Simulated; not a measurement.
Species: Es. Configuration: [Rn] 5f11 7s2.

All-electron calculation, scalar-relativistic Kohn-Sham, PBEsol, spin-polarised, spherical densities, finite nucleus; open shells are filled with parallel spins first (spin-orbit coupling, left out, can overturn this in heavy ions); Fermi nuclear charge, rms radius 5.85 fm (estimated from 0.836 A^(1/3) + 0.57 fm); hard spherical wall at 3 bohr. Program: a radial shooting solver on a logarithmic mesh with Libxc functionals.

Energy parts (hartree):
| part | energy |
|---|---|
| total | -33783.2399 |
| kinetic | 41067.2606 |
| electron-nucleus | -86843.5138 |
| Hartree | 12526.6828 |
| exchange-correlation | -533.6695 |

Orbitals (lengths in bohr, moments of r in powers of bohr; <r^-3> diverges for s and p1/2; r(90%) holds 90 % of the orbital's charge):
orbital,occ.,eigenvalue (hartree),<r^-3>,<1/r>,r(90%)
1s down,1,-5105.244,-,140.8,0.0228
1s up,1,-5105.244,-,140.8,0.0228
2s up,1,-981.8461,-,33.24,0.0802
2s down,1,-981.8455,-,33.24,0.0802
2p up,3,-792.9569,65300,26.56,0.0799
2p down,3,-792.9563,65300,26.56,0.0799
3s up,1,-252.9839,-,12.16,0.195
3s down,1,-252.9698,-,12.16,0.195
3p up,3,-201.4206,16310,10.31,0.207
3p down,3,-201.4056,16310,10.31,0.207
3d up,5,-161.5639,1685,9.473,0.195
3d down,5,-161.5519,1685,9.473,0.195
4s up,1,-66.49093,-,5.331,0.406
4s down,1,-66.48143,-,5.330,0.406
4p up,3,-49.69580,4457,4.592,0.446
4p down,3,-49.68759,4456,4.591,0.446
4d up,5,-34.52195,425.8,4.143,0.472
4d down,5,-34.51279,425.8,4.143,0.472
4f up,7,-19.07443,97.95,3.804,0.476
4f down,7,-19.06048,97.94,3.805,0.476
5s up,1,-14.61272,-,2.460,0.815
5s down,1,-14.56965,-,2.463,0.814
5p up,3,-9.24999,1138,2.092,0.932
5p down,3,-9.19566,1142,2.095,0.931
5d up,5,-4.10052,90.47,1.750,1.11
5d down,5,-4.03776,90.81,1.752,1.11
6s up,1,-1.49903,-,1.025,1.83
6s down,1,-1.44407,-,1.020,1.84
6p up,3,-0.27702,176.3,0.8212,2.15
6p down,3,-0.23616,172.8,0.8158,2.16
5f up,7,0.51511,10.34,1.178,1.78
5f down,4,0.57538,10.24,1.172,1.79
6d up,0,0.92833,13.47,0.6871,2.39
6d down,0,0.95588,13.25,0.6835,2.39
7s up,1,1.41016,-,0.7229,2.53
7s down,1,1.43539,-,0.7240,2.53
7p up,0,2.35704,207.7,0.7654,2.58
6f up,0,2.36717,5.835,0.7692,2.52
7p down,0,2.38575,208.2,0.7669,2.58
6f down,0,2.39264,5.935,0.7743,2.52

The highest occupied level is 7s down at 39.059 eV. The configuration is held as typed, so some empty levels lie below it. The spin density at the nucleus is -17.55 e/bohr^3 (1s 0.03, 2s -2.15, 3s -12.55, 4s 10.86, 5s -42.54, 6s 35.56, 7s -6.77). Summed over all electrons, <r^2> = 57.71 bohr^2, which gives a Langevin (diamagnetic) susceptibility term of -45.7 x 10^-6 cm^3/mol.

Run time: the calculation behind this took 0.33 s on one thread (processor not recorded).
